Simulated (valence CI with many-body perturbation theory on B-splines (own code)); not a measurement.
**E1 transitions of Ts34+**

Method: valence CI with perturbative core correlation (CI+MBPT): five valence electrons over a frozen Dirac-Fock core [Xe] 4f14 5d10, a basis of 7 s, 7 p, 7 d, 7 f, 4 g, 2 h functions for each j, with the one-electron correlation potential Σ1 (screened to all orders), the two-electron term Σ2, the three-electron term Σ3, Breit, model QED; selected single and double excitations, second order for the rest, scaled by the run's own slope (own B-spline code, finite nucleus).

The last digits are not significant, and no measured levels were compared; by estimate large intervals hold to a few tenths of a per cent, small ones and those within an open d or f shell to about a per cent. Among the levels kept, up to 890 cm⁻¹ of a level comes from second order outside the variational space, and about a tenth of that is noise between levels of different J, which matters for small intervals. The start configuration was taken from a lighter ion of the sequence.

Lines 51 to 100 of 538 in falling wavelength, among levels below 346520 cm⁻¹, chosen from the strongest by gf and those to the six lowest levels. Wavelengths and rates use the calculated energies. Electric multipoles are in the length gauge, E1 and E2 with the static RPA response of the core. Weak lines are less certain than strong ones. Lines between different terms over intervals too small for the method are left out, as are lines whose strength nearly cancels. Where a level lies close to another of its J and parity, the split of strength between their lines is uncertain. The highest levels of a list are the least certain.

Levels are named by their leading jj configuration (3d3/2^4 stands for four electrons in 3d with j = 3/2), which in mixed levels can hold well under half, so a name can repeat and another be missing. Letters in brackets count levels of one name in rising energy.

```
λ vac (nm)                            Upper                          Lower   A (s⁻¹)  log gf  Branch %
     142.9   (5f5/2^2 5f7/2^2 6s) J=7/2 [e]    (5f5/2^3 5f7/2^2) J=9/2 [h]  5.01e+03   -4.91       0.4
     140.9  (5f5/2^2 5f7/2^2 6s) J=11/2 [f]    (5f5/2^2 5f7/2^3) J=9/2 [a]  5.87e+03   -4.68       0.9
     140.7  (5f5/2^2 5f7/2^2 6s) J=13/2 [c]   (5f5/2^3 5f7/2^2) J=11/2 [f]  8.71e+03   -4.44       5.6
     140.4   (5f5/2^2 5f7/2^2 6s) J=7/2 [c]    (5f5/2^3 5f7/2^2) J=9/2 [g]  7.48e+03   -4.75       1.1
     140.3  (5f5/2^2 5f7/2^2 6s) J=11/2 [f]   (5f5/2^3 5f7/2^2) J=13/2 [f]  1.34e+04   -4.32       2.0
     138.2  (5f5/2^2 5f7/2^2 6s) J=13/2 [f]   (5f5/2^3 5f7/2^2) J=13/2 [f]  9.17e+03   -4.43       1.4
     137.5     (5f5/2^2 5f7/2^3) J=15/2 [c]  (5f5/2^3 5f7/2 6s) J=15/2 [b]  5.29e+03   -4.62      12.6
     137.4      (5f5/2^3 5f7/2^2) J=5/2 [c]             (5f5/2^4 6s) J=3/2  9.64e+03   -4.79      49.9
     137.4     (5f5/2^2 5f7/2^3) J=11/2 [i]  (5f5/2^3 5f7/2 6s) J=13/2 [c]  5.34e+03   -4.74      10.7
     137.2   (5f5/2^2 5f7/2^2 6s) J=1/2 [a]    (5f5/2^3 5f7/2^2) J=3/2 [d]  3.85e+04   -4.66       6.7
     136.1  (5f5/2^2 5f7/2^2 6s) J=11/2 [f]   (5f5/2^3 5f7/2^2) J=11/2 [g]  6.03e+03   -4.70       0.9
     136.0   (5f5/2^2 5f7/2^2 6s) J=9/2 [f]   (5f5/2^2 5f7/2^3) J=11/2 [a]  5.65e+03   -4.80       1.8
     135.7      (5f5/2^3 5f7/2^2) J=5/2 [d]             (5f5/2^4 6s) J=5/2  1.25e+04   -4.68      29.4
     135.1      (5f5/2^2 5f7/2^3) J=5/2 [d]   (5f5/2^3 5f7/2 6s) J=5/2 [c]  8.45e+03   -4.86      15.0
     133.8      (5f5/2^2 5f7/2^3) J=9/2 [h]   (5f5/2^3 5f7/2 6s) J=9/2 [e]  5.15e+03   -4.86       2.9
     133.6     (5f5/2^2 5f7/2^3) J=11/2 [e]  (5f5/2^3 5f7/2 6s) J=11/2 [c]  6.39e+03   -4.69       9.6
     133.3  (5f5/2^2 5f7/2^2 6s) J=17/2 [c]   (5f5/2^3 5f7/2^2) J=17/2 [c]  4.44e+03   -4.67       5.0
     132.3      (5f5/2^2 5f7/2^3) J=7/2 [f]   (5f5/2^3 5f7/2 6s) J=9/2 [d]  6.66e+03   -4.85      14.0
     131.3  (5f5/2^2 5f7/2^2 6s) J=11/2 [f]    (5f5/2^3 5f7/2^2) J=9/2 [h]  3.97e+03   -4.91       0.6
     129.3  (5f5/2^2 5f7/2^2 6s) J=13/2 [e]   (5f5/2^2 5f7/2^3) J=15/2 [a]  3.65e+03   -4.89       0.6
     128.6  (5f5/2^2 5f7/2^2 6s) J=13/2 [c]   (5f5/2^3 5f7/2^2) J=13/2 [e]  7.09e+03   -4.61       4.5
     127.9     (5f5/2^2 5f7/2^3) J=15/2 [c]      (5f5/2^3 5f7/2 6s) J=17/2  1.16e+04   -4.34      27.6
     126.9     (5f5/2^2 5f7/2^3) J=13/2 [c]  (5f5/2^3 5f7/2 6s) J=13/2 [b]  5.09e+03   -4.76      15.3
     125.5  (5f5/2^2 5f7/2^2 6s) J=11/2 [f]   (5f5/2^2 5f7/2^3) J=11/2 [a]  8.15e+03   -4.64       1.2
     125.2   (5f5/2^2 5f7/2^2 6s) J=9/2 [e]   (5f5/2^3 5f7/2^2) J=11/2 [f]  6.57e+03   -4.81       1.6
     124.9      (5f5/2^3 5f7/2^2) J=3/2 [c]             (5f5/2^4 6s) J=5/2  1.75e+04   -4.79      52.3
     124.4     (5f5/2^3 5f7/2 6s) J=5/2 [b]      (5f5/2^4 5f7/2) J=3/2 [b]  2.93e+04   -4.39      17.6
     124.3  (5f5/2^2 5f7/2^2 6s) J=11/2 [d]    (5f5/2^3 5f7/2^2) J=9/2 [g]  6.61e+03   -4.74       2.1
     124.1  (5f5/2^2 5f7/2^2 6s) J=13/2 [d]   (5f5/2^3 5f7/2^2) J=11/2 [f]  1.73e+04   -4.25       2.3
     124.1  (5f5/2^2 5f7/2^2 6s) J=11/2 [d]   (5f5/2^3 5f7/2^2) J=11/2 [f]  9.27e+03   -4.59       2.9
     123.5  (5f5/2^2 5f7/2^2 6s) J=15/2 [c]   (5f5/2^3 5f7/2^2) J=13/2 [e]  5.46e+03   -4.70       1.3
     122.8     (5f5/2^3 5f7/2 6s) J=5/2 [f]    (5f5/2^3 5f7/2^2) J=7/2 [c]  1.88e+04   -4.59       2.2
     122.3     (5f5/2^3 5f7/2 6s) J=9/2 [d]    (5f5/2^3 5f7/2^2) J=9/2 [a]  5.35e+03   -4.92       4.0
     120.1      (5f5/2^2 5f7/2^3) J=7/2 [c]   (5f5/2^3 5f7/2 6s) J=9/2 [b]  1.02e+04   -4.75      10.6
     119.5      (5f5/2^2 5f7/2^3) J=9/2 [f]  (5f5/2^3 5f7/2 6s) J=11/2 [c]  1.17e+04   -4.60      13.4
     118.8   (5f5/2^2 5f7/2^2 6s) J=9/2 [b]   (5f5/2^3 5f7/2^2) J=11/2 [e]  5.90e+03   -4.90       1.9
     118.5      (5f5/2^2 5f7/2^3) J=9/2 [h]   (5f5/2^3 5f7/2 6s) J=7/2 [d]  5.43e+03   -4.94       3.0
     118.5  (5f5/2^2 5f7/2^2 6s) J=13/2 [f]   (5f5/2^2 5f7/2^3) J=15/2 [a]  4.01e+03   -4.93       0.6
     117.8    (5f5/2^3 5f7/2 6s) J=11/2 [e]   (5f5/2^3 5f7/2^2) J=11/2 [b]  6.61e+03   -4.78       1.6
     117.1  (5f5/2^2 5f7/2^2 6s) J=17/2 [a]   (5f5/2^3 5f7/2^2) J=15/2 [c]  3.66e+03   -4.87       2.9
     116.7   (5f5/2^2 5f7/2^2 6s) J=5/2 [b]    (5f5/2^3 5f7/2^2) J=7/2 [e]  1.49e+04   -4.74       3.2
     116.6   (5f5/2^2 5f7/2^2 6s) J=7/2 [e]    (5f5/2^3 5f7/2^2) J=9/2 [g]  1.99e+04   -4.49       1.7
     116.2  (5f5/2^2 5f7/2^2 6s) J=13/2 [e]   (5f5/2^3 5f7/2^2) J=11/2 [f]  9.99e+03   -4.55       1.6
     115.8     (5f5/2^3 5f7/2 6s) J=9/2 [a]     (5f5/2^4 5f7/2) J=11/2 [a]  2.01e+04   -4.39      42.7
     115.2  (5f5/2^2 5f7/2^2 6s) J=11/2 [a]   (5f5/2^3 5f7/2^2) J=13/2 [c]  6.92e+03   -4.78       6.3
     115.2   (5f5/2^2 5f7/2^2 6s) J=3/2 [c]    (5f5/2^3 5f7/2^2) J=3/2 [d]  4.08e+04   -4.49       4.8
     114.1     (5f5/2^3 5f7/2 6s) J=9/2 [e]      (5f5/2^4 5f7/2) J=7/2 [c]  1.39e+04   -4.57       7.0
     113.9  (5f5/2^2 5f7/2^2 6s) J=15/2 [d]   (5f5/2^3 5f7/2^2) J=13/2 [e]  2.66e+04   -4.08       6.0
     113.3     (5f5/2^3 5f7/2 6s) J=9/2 [f]   (5f5/2^3 5f7/2^2) J=11/2 [c]  1.17e+04   -4.65       2.0
     113.2      (5f5/2^2 5f7/2^3) J=5/2 [e]   (5f5/2^3 5f7/2 6s) J=5/2 [d]  3.03e+04   -4.46      27.5
```

Question: How does gf follow from A for the line at 120.1 nm?

Answer: gf = 1.4992 × (2J+1)_upper × A / σ², with σ = 83257 cm⁻¹ and 2J+1 = 8: gf = 1.77e-05.

Time and hardware: the calculation behind this took 22 min of wall time on one thread of Intel Xeon at 2.3 GHz. The host was shared, so the time is rough.
